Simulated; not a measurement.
Values are calculated unless marked as measured or tabulated.
Problem. Neutral moscovium, 115 electrons, occupied as [Rn] 5f14 6d10 7s2 7p3 (a chosen configuration; the ground configuration is not known). Code: a radial shooting solver on a logarithmic mesh with Libxc functionals. Model: scalar-relativistic Kohn-Sham, PBEsol, spin-polarised, spherical densities, finite nucleus; open shells are filled with parallel spins first; Fermi nuclear charge, rms radius 6.1 fm (estimated from 0.836 A^(1/3) + 0.57 fm); hard spherical wall at 2 bohr. Some entries of the table are withheld. Estimate them.

orbital,occ.,eigenvalue (Ry),<r^2> (bohr^2),r(max) (bohr)
1s up,1,-15191.20,0.0001276,0.004879
1s down,1,-15191.17,0.0001276,0.004879
2s up,1,-3129.719,0.001847,0.03248
2s down,1,-3129.703,0.001847,0.03248
2p up,3,-2301.752,0.001989,0.03070
2p down,3,-2301.731,0.001989,0.03070
3s up,1,-839.7181,0.01211,0.09462
3s down,1,-839.7015,0.01211,0.09462
3p up,3,-619.7533,0.01491,0.1042
3p down,3,-619.7367,0.01491,0.1042
3d up,5,-493.6624,0.01282,0.08666
3d down,5,-493.6466,0.01282,0.08666
4s up,1,-238.7009,0.05403,0.2100
4s down,1,-238.6789,0.05403,0.2101
4p up,3,-167.6609,0.06987,0.2378
4p down,3,-167.6383,0.06986,0.2378
4d up,5,-119.7870,0.07555,0.2409
4d down,5,-119.7633,0.07554,0.2409
4f up,7,-76.33349,0.06785,0.2024
4f down,7,-76.31074,0.06784,0.2024
5s up,1,-59.27933,0.2068,0.4174
5s down,1,-59.23841,0.2068,0.4175
5p up,3,-35.54476,0.2833,0.4827
5p down,3,-35.50615,0.2832,0.4828
5d up,5,-18.03196,0.3648,0.5310
5d down,5,-17.98683,0.3643,0.5309
6s up,1,-7.50715,0.8597,0.8283
6s down,1,-7.42544,0.8596,0.8285
5f up,7,-2.25836,0.5273,0.5835
5f down,7,-2.20107,0.5261,0.5830
6p up,3,-1.18070,1.234,1.019
6p down,3,-1.10049,1.230,1.020
6d up,5,3.98355,1.542,1.224
6d down,5,4.07982,1.533,1.218
7s up,1,6.61613,1.796,1.464
7s down,1,6.78322,1.787,1.461
6f up,0,(1),1.731,1.397
6f down,0,(2),1.720,1.390
7p up,3,(3),1.761,1.557
7p down,0,(4),1.760,1.555
7d up,0,17.29955,1.676,1.616
7d down,0,17.48454,1.682,1.615

Solution. 
(1) 6f up eigenvalue (Ry): 9.47656
(2) 6f down eigenvalue (Ry): 9.60503
(3) 7p up eigenvalue (Ry): 11.62187
(4) 7p down eigenvalue (Ry): 11.82159

The calculation behind this needed 0.7 s of wall time on one thread (processor not recorded).
